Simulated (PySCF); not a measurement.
Someone meant to run BHANDHLYP/6-31G, TDA in PySCF on GeO, charge -1, doublet, at a GFN2-xTB geometry (a state made from the parent by changing its charge; the spin is typed, not shown lowest) (in this run its highest filled SCF level lies above zero, so its values depend strongly on the basis, on diffuse functions most of all).

Input for PySCF:
```python
from pyscf import gto, scf, dft, tdscf

mol = gto.Mole()
mol.atom = '''
    Ge   -0.00000000   -0.00000000   -0.34203869
    O     0.00000000    0.00000000    1.36815477
'''
mol.basis = 'sto-3g'
mol.charge = -1
mol.spin = 1
mol.verbose = 4
mol.build()

mf = dft.UKS(mol)
mf.xc = 'bhandhlyp'
mf.kernel()
td = mf.TDA()
td.nstates = 5
td.kernel()
td.analyze()
```

What the program printed (banner, timings and long lists left out):

```
Excited State   1:      2.30385 eV    538.16 nm  f=0.0000
      20a ->   22a     -0.74835
      13b ->   21b      0.14222
      19b ->   21b      0.63827
Excited State   2:      2.41505 eV    513.38 nm  f=0.0000
      19a ->   22a      0.75744
      18b ->   21b     -0.61337
      20b ->   22b      0.19827
Excited State   3:      2.54724 eV    486.74 nm  f=0.0000
      18a ->   22a      0.23935
      15b ->   21b     -0.44527
      20b ->   21b      0.85858
Excited State   4:      2.58783 eV    479.10 nm  f=0.0003
      14a ->   22a     -0.16693
      20a ->   22a     -0.61385
      13b ->   21b     -0.22876
      17b ->   21b     -0.25476
      19b ->   21b     -0.68488
Excited State   5:      2.81186 eV    440.93 nm  f=0.0000
      16a ->   22a     -0.64182
      16b ->   21b      0.76145

** Transition electric dipole moments (AU) **
state          X           Y           Z        Dip. S.      Osc.
  1         0.0061      0.0130      0.0000      0.0002      0.0000
  2        -0.0000     -0.0000      0.0288      0.0008      0.0000
  3         0.0000      0.0000      0.0000      0.0000      0.0000
  4        -0.0285     -0.0603      0.0000      0.0045      0.0003
  5        -0.0004      0.0002      0.0000      0.0000      0.0000

** Transition velocity dipole moments (imaginary part, AU) **
state          X           Y           Z        Dip. S.      Osc.
  1         0.0035      0.0074     -0.0000      0.0001      0.0005
  2        -0.0000      0.0000     -0.0253      0.0006      0.0048
  3        -0.0000     -0.0000     -0.0000      0.0000      0.0000
  4         0.0288      0.0610      0.0000      0.0046      0.0319
  5         0.0508     -0.0240      0.0000      0.0032      0.0204

** Transition magnetic dipole moments (imaginary part, AU) **
state          X           Y           Z
  1         0.0517     -0.0244      0.0000
  2        -0.0000     -0.0000      0.0000
  3        -0.0000      0.0000     -0.0124
  4         0.4700     -0.2221     -0.0000
  5        -0.0000     -0.0001     -0.0000
```

Problem. Why isn't this the intended calculation, and what should change?

Solution. A minimal basis was used for excited states. The run doesn't converge: `WARN: Ground state SCF is not converged`. Mend: 6-31G.
```diff
 '''
-mol.basis = 'sto-3g'
+mol.basis = '6-31g'
 mol.charge = -1
```
The mended run converges to -2151.78578 Eh.
